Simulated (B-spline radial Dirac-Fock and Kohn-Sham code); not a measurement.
# Dipole and non-dipole photoemission parameters of Sg⁴⁺ 4s

System: the Sg⁴⁺ ion, configuration [Rn] 5f14 6d2 (predicted ground configuration); threshold 2457.5 eV (orbital energy of the model). Model: Dirac-Hartree-Slater photoionisation with a Latter tail; cross sections with all multipoles, angular parameters from the dipole term and its interference with E2. Program: a radial finite-basis atomic code.

Input of the calculation (task.json; shells as n, l, electrons):

```json
{"items": [{
  "Z": 106,
  "q": 4,
  "cfg": [[1, 0, 2], [2, 0, 2], [2, 1, 6], [3, 0, 2], [3, 1, 6], [3, 2, 10], [4, 0, 2], [4, 1, 6], [4, 2, 10], [4, 3, 14], [5, 0, 2], [5, 1, 6], [5, 2, 10], [5, 3, 14], [6, 0, 2], [6, 1, 6], [6, 2, 2]],
  "A": 269,
  "rrms": 5.9666,
  "do": "xps",
  "hv": [60, 80, 156.0, 176.0, 182.0, 184.0, 221.0, 235.0, 300, 328.0, 400, 422.0, 561.0, 724.0, 770.0, 805.0, 1130.0, 1470.0, 1486.9, 1790.0, 2000, 3840.0, 3920.0, 4000, 5150.0, 7100.0, 7470.0, 8240.0, 12000, 13300.0]
}]}
```

Run with: `python xray2_run.py task.json out`

```tsv
hν (eV)	σ (kb)	β	γ
3840	8.13	1.177	1.215
3920	?	?	?
4000	7.71	1.204	1.207
5150	5.46	1.340	1.094
7100	3.43	1.468	0.849
7470	3.16	1.484	0.801
8240	2.69	1.511	0.702
12000	1.44	1.590	0.309
13300	1.21	1.609	0.206
```

Question: Give the values at 3920 eV.

Answer: σ = 7.92 kb, β = 1.191, γ = 1.211.
